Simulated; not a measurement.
Species: the erbium ion Er12+. Configuration: [Kr] 4d10 4f(5/2: 6, 7/2: 1) 5s2 5p(1/2: 1, 3/2: 0) (not the ground configuration).

Method: Dirac Kohn-Sham, PBE, spin-unpolarised, spherical densities, finite nucleus; Fermi nuclear charge, rms radius 5.2516 fm; computed with a radial shooting solver on a logarithmic mesh with Libxc functionals.

Energy parts (eV):
total: -355210.19
kinetic: 392153.94
electron-nucleus: -864947.06
Hartree: 124929.73
exchange-correlation: -7346.80

Orbitals (lengths in bohr, moments of r in powers of bohr; r(max) is where P^2 peaks):
orbital  occ.  eigenvalue (eV)   r(max)
1s1/2       2        -57543.24  0.01286
2s1/2       2        -9869.942  0.07342
2p1/2       2        -9413.562  0.05513
2p3/2       4        -8496.828  0.06134
3s1/2       2        -2407.413   0.2074
3p1/2       2        -2206.954   0.1950
3p3/2       4        -2014.380   0.2080
3d3/2       4        -1671.109   0.1643
3d5/2       6        -1629.050   0.1679
4s1/2       2        -669.8849   0.4723
4p1/2       2        -589.2401   0.4740
4p3/2       4        -544.4369   0.5007
4d3/2       4        -410.9447   0.5009
4d5/2       6        -402.5250   0.5093
5s1/2       2        -253.2454    1.016
4f5/2       6        -238.0314   0.4775
4f7/2       1        -236.4837   0.4814
5p1/2       1        -225.1123    1.065
5p3/2       0        -214.7849    1.117

The highest occupied level is 5p1/2 at -225.11 eV. The electron density at the nucleus is 8.733e+05 e/bohr^3. Summed over all electrons, <r^2> = 14.29 bohr^2, which gives a Langevin (diamagnetic) susceptibility term of -11.3 x 10^-6 cm^3/mol. The density falls to 0.001 e/bohr^3 at r = 2.20 bohr.

The run behind this took 0.12 s on one thread (processor not recorded).
